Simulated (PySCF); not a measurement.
# Solvent effects on NMR parameters

Cartesian coordinates in Å; atom numbers follow the order of the lines, from 1:
```xyz
18

C    -2.6006   -0.5480   -0.1706
C    -1.1830   -0.5404   -0.6547
C    -0.2334    0.3015   -0.2136
C    -0.5369    1.3427    0.8316
C     1.1791    0.2348   -0.7210
Si    2.3292   -0.6679    0.4847
H    -3.0795    0.4399   -0.2808
H    -2.6689   -0.8095    0.9004
H    -3.2131   -1.2739   -0.7230
H    -0.9065   -1.2736   -1.4210
H    -1.1774    2.1405    0.4178
H     0.3765    1.8202    1.2144
H    -1.0779    0.9172    1.6916
H     1.5864    1.2470   -0.8908
H     1.2306   -0.2988   -1.6842
H     3.7374   -0.6604   -0.0238
H     2.3132   -0.0092    1.8279
H     1.8817   -2.0847    0.6457
```

GIAO PBE0/pcSseg-1 in PySCF 2.14 on one PBE0-D3(BJ)/def2-SVP conformer, non-relativistic, equivalent nuclei averaged. Solvents enter as an IEF-PCM continuum (chloroform with ε = 4.7, water with ε = 78.4) around the gas-phase geometry. Shifts are referred to TMS computed in the same medium.

Gas phase, δ in ppm: C3 142.8, C2 126.5, C5 23.8, C4 19.0, C1 15.0, Si6 -64.3, H10 5.55, H16/H17/H18 3.85, H14/H15 1.66, H11/H12/H13 1.63, H7/H8/H9 1.57. Dipole moment 0.74 D.

Task: How does each δ change in the continuum?

Result: 
```
      atoms                                  environment  Δδ, chloroform  Δδ, water
         C3              fully substituted alkene carbon            +2.2       +3.3
         C2                                    alkene CH            +0.2       +0.1
         C5                 allylic sp3 CH2 bonded to Si            +0.3       +0.5
         C4                        allylic methyl carbon            +0.4       +0.6
         C1                        allylic methyl carbon            +0.2       +0.3
        Si6                     silicon bonded to C, 3 H            +0.6       +1.0
        H10                     hydrogen on an alkene CH           +0.04      +0.05
H16/H17/H18            hydrogen on a silicon bonded to C           -0.06      -0.09
    H14/H15  hydrogen on an allylic sp3 CH2 bonded to Si           +0.11      +0.16
H11/H12/H13         hydrogen on an allylic methyl carbon           +0.04      +0.07
   H7/H8/H9         hydrogen on an allylic methyl carbon           +0.02      +0.03
```

Changes are relative to the gas phase. The dipole moment becomes 0.86 D in chloroform, 0.91 D in water.

Task: Which nuclei move most (in ppm), and what does the model miss?

Result: C3 (fully substituted alkene carbon, +3.3 ppm) in water. A continuum only polarises the solute; specific hydrogen bonds, the anisotropy of aromatic solvents and changes of geometry or conformer are outside it.

Time and hardware: 3 timed runs behind this (PBE0/pcSseg-1 NMR shielding; inputs of 18 atoms) took 46 to 61 s of wall time each, on one thread of Intel Xeon at 2.5 GHz. The hosts were shared, so the times are rough.
